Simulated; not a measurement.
Results of a calculation; reference values are marked as such.
All-electron atom: neutral germanium in [Ar] 3d10 4s2 4p2 (the NIST ground configuration).

Level of theory: non-relativistic Kohn-Sham, PW91, spin-polarised, spherical densities, point nucleus; open shells are filled with parallel spins first (a radial shooting solver on a logarithmic mesh with Libxc functionals).

Energy parts (eV):
total: -56521.500
kinetic: 56483.979
electron-nucleus: -135249.990
Hartree: 24397.865
exchange-correlation: -2153.353

Orbitals (lengths in bohr, moments of r in powers of bohr; <r^-3> diverges for s and p1/2; r(max) is where P^2 peaks):
orbital  occ.  eigenvalue (eV)  <r^-3>   r(max)      <r>     <r^2>
1s up       1        -10804.91       -  0.03158  0.04786  0.003068
1s down     1        -10804.85       -  0.03158  0.04785  0.003068
2s up       1        -1337.125       -   0.1795   0.2139   0.05387
2s down     1        -1337.109       -   0.1795   0.2139   0.05387
2p up       3        -1190.617   939.4   0.1426   0.1853   0.04198
2p down     3        -1190.574   939.4   0.1426   0.1853   0.04198
3s up       1        -162.7532       -   0.5515   0.6351    0.4653
3s down     1        -162.6869       -   0.5515   0.6350    0.4650
3p up       3        -114.2438   126.0   0.5469   0.6518    0.5003
3p down     3        -114.1642   126.0   0.5469   0.6515    0.4995
3d up       5         -30.0944   14.19   0.5024   0.7348    0.6940
3d down     5         -29.9413   14.27   0.5022   0.7304    0.6828
4s up       1         -11.9696       -    1.783    2.154     5.358
4s down     1         -10.4924       -    1.756    2.143     5.331
4p up       2          -4.4908   5.691    2.225    2.850     9.652
4p down     0          -2.9977   5.546    2.209    2.954     10.49

The highest occupied level is 4p up at -4.491 eV. The spin density at the nucleus is -0.5299 e/bohr^3 (1s -0.0656, 2s 0.0314, 3s -0.0068, 4s -0.4889), a Fermi contact field of -27.8 T. Summed over all electrons, <r^2> = 41.17 bohr^2, which gives a Langevin (diamagnetic) susceptibility term of -32.6 x 10^-6 cm^3/mol.

Run on one thread of a shared host, so times are rough (Arm Neoverse V2): 0.16 s of CPU time, 0.16 s wall, 15 iterations on 2669 mesh points.
